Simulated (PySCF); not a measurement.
HN2, charge +1, singlet, geometry from GFN2-xTB.

The PySCF input:
```python
from pyscf import gto, scf

mol = gto.M(
    atom='''
N    -0.000000   -0.000000   -0.435395
N     0.000000    0.000000    0.644830
H    -0.000000   -0.000000   -1.466046
''',
    basis='sto-3g',
    charge=1,
    spin=0,
    verbose=4,
)

mf = scf.RHF(mol)
mf = mf.density_fit(auxbasis='def2-universal-jkfit')
mf.kernel()
mf.analyze()
```

Task: Predict the nuclear repulsion energy from DF-HF/STO-3G in PySCF.

Result: 29.3529 Eh

Task: Give the HOMO energy at the level DF-HF/STO-3G.

Result: -27.46 eV

Task: Predict the HOMO-LUMO gap from DF-HF/STO-3G.

Result: 23.30 eV

Task: What number of basis functions does DF-HF/STO-3G give?

Result: 11

Task: Give the total energy at the level DF-HF/STO-3G.

Result: -2930.9746 eV
